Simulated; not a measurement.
Valence configurations of Th (all share [Rn]). Calculated with a radial shooting solver on a logarithmic mesh with Libxc functionals: scalar-relativistic Kohn-Sham, PBE, spin-unpolarised, spherical densities, finite nucleus; Fermi nuclear charge, rms radius 5.7848 fm. Energies are relative to 6d2 7s2; eigenvalues in eV.

valence      E (eV)   e(5f)   e(6d)   e(7p)   e(7s)
6d2 7s2       0.000       -  -3.090       -  -4.407
5f1 6d2 7s1   1.937  -0.552  -1.940       -  -3.762
6d4           2.977       -  -2.049       -       -
6d2 7s1 7p1   3.248       -  -4.114  -1.860  -5.200
5f1 6d2 7p1   4.718  -1.711  -2.869  -1.652       -
7s2 7p2       5.444       -       -  -2.752  -6.734
6d2.5 7s1.5   0.681       -  -2.794       -  -4.206
6d1 7s2 7p1   2.276       -  -4.765  -2.049  -5.627
6d2 7p2       6.666       -  -5.018  -2.375       -

NIST lists [Rn] 6d2 7s2 as the ground configuration; this level of theory agrees among the configurations tried. The energies are those of spherical spin-averaged densities, not of single terms. No valid solution was reached for [Rn] 5f2 6d2.

Time and hardware: 10 timed runs behind this (1 unconverged or failed) lasted 0.16 to 1 s of wall time each (median 0.16 s), on one thread (processor not recorded).
